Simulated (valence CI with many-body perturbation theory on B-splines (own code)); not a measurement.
The numbers below are computed, except where a source is named.
Run record, At36+

Level of theory: relativistic CI+MBPT: three valence electrons over a frozen Dirac-Fock core [Kr] 4d10, a basis of 8 s, 8 p, 9 d, 9 f, 6 g, 3 h, 2 i functions for each j, with the one-electron correlation potential Σ1 (screened to all orders), the two-electron term Σ2, the three-electron term Σ3, Breit, model QED; selected single and double excitations, second order for the rest (own B-spline code, finite nucleus).

Command, and the settings that its task file holds:

```sh
python run_cv.py task.json out
```

```
atom At  Z=85  mass_number=210  rms_radius_fm=5.5391
core [Kr] 4d10
valence 4f3
avg = 1
basis = L
breit = 1
cap = 40000
capref = 1200
cscale = 1
de = 0.0
dress = 0
eps = 2e-08
h = 0.27
hh = 1
l2 = 3
lcore = 6
maxit = 60
n2 = 5
natural = 1
nlev = 60
nno = [5, 5, 6, 7, 5, 3, 2]
nroot = 26
nsp = [3, 3, 3, 2, 1, 0, 0]
pt2 = 1
qed = 1
rpa = 1
s1 = 1
s2 = 1
s3 = 1
screen = 1
tol = 2e-05
```

It took 100 s on 1 thread of Arm Neoverse V1 (shared host).

Log. The first blocks belong to the next ion, which gives the ionisation energy. Fields: 2J, parity (1 odd), roots, reference size, generating configurations, candidates as configurations/state functions, variational space P, stored matrix elements, Davidson steps; e2 is the range of second-order energies in hartree. The first line gives the box (bohr), its intervals, the orbitals and the steps of their self-consistent field. Window is the range of levels sought, series limit the energy at which the first omitted orbital would enter, core excitation an estimate of the first excitation out of the core, left out the lowest levels not solved, and shifts from estimates the range by which levels moved from their first estimate, all in cm⁻¹.

```
rmax 4.0 intervals 58 orbitals 82 references ['4f3', '4f2 5s', '4f2 5p', '4f2 5d', '4f 5s2'] scf 3 t 1.7
2J=8 par=0 roots 2 ref 30 generators 2 cand 1186/1186 P 728/728 nnz 0 it 0
2J=8 par=0 roots 2 ref 30 generators 4 cand 488/488 P 980/980 nnz 0 it 0
   second order: generators 6 cand 236/236 e2 -0.00000 -0.00000
2J=4 par=0 roots 2 ref 45 generators 3 cand 1145/1145 P 805/805 nnz 0 it 0
2J=4 par=0 roots 2 ref 45 generators 4 cand 385/385 P 1026/1026 nnz 0 it 0
   second order: generators 6 cand 164/164 e2 -0.00000 -0.00000
2J=10 par=0 roots 2 ref 15 generators 2 cand 937/937 P 613/613 nnz 0 it 0
2J=10 par=0 roots 2 ref 15 generators 4 cand 339/339 P 753/753 nnz 0 it 0
   second order: generators 9 cand 199/199 e2 -0.00000 -0.00000
reference levels 686, estimated 64, window 1705150 1/cm; series limit 7364287, core excitation 2131437
2J=9 par=1 roots 7 ref 55 generators 4 cand 2793/9673 P 1832/7140 nnz 1.4e+07 it 5
2J=9 par=1 roots 7 ref 55 generators 4 cand 1486/5087 P 2522/9640 nnz 2.4e+07 it 5
   second order: generators 4 cand 796/2587 e2 -0.00001 -0.00000
2J=3 par=1 roots 6 ref 49 generators 4 cand 2395/6214 P 1874/5275 nnz 7.5e+06 it 5
2J=3 par=1 roots 6 ref 49 generators 4 cand 1354/3485 P 2449/6818 nnz 1.2e+07 it 5
   second order: generators 4 cand 779/1942 e2 -0.00001 -0.00000
2J=11 par=1 roots 5 ref 42 generators 3 cand 2536/8170 P 1590/6027 nnz 1e+07 it 4
2J=11 par=1 roots 5 ref 42 generators 3 cand 1510/4682 P 2228/8247 nnz 1.9e+07 it 5
   second order: generators 3 cand 872/2462 e2 -0.00001 -0.00000
2J=5 par=1 roots 7 ref 62 generators 4 cand 2771/8922 P 1930/7008 nnz 1.3e+07 it 4
2J=5 par=1 roots 7 ref 62 generators 4 cand 1444/4475 P 2558/9120 nnz 2.2e+07 it 4
   second order: generators 5 cand 2444/8031 e2 -0.00001 -0.00001
2J=13 par=1 roots 3 ref 26 generators 2 cand 2039/6007 P 1347/4520 nnz 5.7e+06 it 3
2J=13 par=1 roots 3 ref 26 generators 2 cand 1391/4013 P 1932/6426 nnz 1.1e+07 it 4
   second order: generators 2 cand 806/2107 e2 -0.00001 -0.00001
2J=7 par=1 roots 7 ref 64 generators 3 cand 2871/10064 P 1837/7330 nnz 1.4e+07 it 4
2J=7 par=1 roots 7 ref 64 generators 3 cand 1552/5297 P 2539/9856 nnz 2.5e+07 it 5
   second order: generators 4 cand 2494/9183 e2 -0.00001 -0.00000
2J=15 par=1 roots 3 ref 16 generators 3 cand 1422/3723 P 1229/3743 nnz 4.1e+06 it 3
2J=15 par=1 roots 3 ref 16 generators 3 cand 1012/2493 P 1648/4979 nnz 7.1e+06 it 4
   second order: generators 3 cand 593/1257 e2 -0.00000 -0.00000
2J=1 par=1 roots 2 ref 26 generators 2 cand 1796/2926 P 1478/2585 nnz 1.8e+06 it 4
2J=1 par=1 roots 2 ref 26 generators 2 cand 1346/2157 P 1977/3458 nnz 3.2e+06 it 4
   second order: generators 2 cand 847/1284 e2 -0.00000 -0.00000
2J=17 par=1 roots 1 ref 6 generators 1 cand 1143/2669 P 803/2213 nnz 0 it 4
2J=17 par=1 roots 1 ref 6 generators 1 cand 884/1945 P 1069/2901 nnz 2.5e+06 it 4
   second order: generators 1 cand 618/1257 e2 -0.00000 -0.00000
left out: unestimated 2529499, estimated 2227577, shifts from estimates -5 to 15
operators 5.3
```

The Davidson iterations converged.

No measured spectrum was set against this ion. As an estimate, large intervals hold to a few tenths of a per cent, small ones and those within an open d or f shell to about a per cent. Core correlation moves these levels by up to 7500 cm⁻¹, and in measured spectra 5 to 20 % of such shifts remained as error; rates that hang on mixing are uncertain with them. The list stops below the first excitations out of the core. Only levels of the ground parity were solved; by the run's estimate the other parity begins above the list, which can be wrong where configurations are misplaced.

```
Valence energy                            : -172.6579 hartree
Ionisation energy                         : 1501.5 eV (NIST: 1510 ± 70 eV (theoretical))
Reference configurations for the orbitals : 4f3, 4f2 5s, 4f2 5p, 4f2 5d, 4f 5s2
Radial orbitals                           : 82
Box radius                                : 4.036 bohr
Largest variational space                 : 9856
Lowest levels                             : (4f5/2^3) J=9/2 0.000, (4f5/2^3) J=3/2 6.026, (4f5/2^2 4f7/2) J=11/2 [a] 7.381, (4f5/2^3) J=5/2 9.496, (4f5/2^2 4f7/2) J=9/2 [a] 10.935, (4f5/2^2 4f7/2) J=13/2 11.887, (4f5/2^2 4f7/2) J=5/2 [a] 12.924, (4f5/2^2 4f7/2) J=3/2 [a] 13.094, (4f5/2^2 4f7/2) J=7/2 [a] 13.252, (4f5/2^2 4f7/2) J=15/2 14.931, (4f5/2^2 4f7/2) J=7/2 [b] 15.549, (4f5/2^2 4f7/2) J=11/2 [b] 17.776, (4f5/2^2 4f7/2) J=1/2 17.867, (4f5/2^2 4f7/2) J=3/2 [b] 17.969 eV
```

Levels are named by their leading jj configuration (3d3/2^4 stands for four electrons in 3d with j = 3/2), which in mixed levels can hold well under half, so a name can repeat and another be missing. Letters in brackets count levels of one name in rising energy.
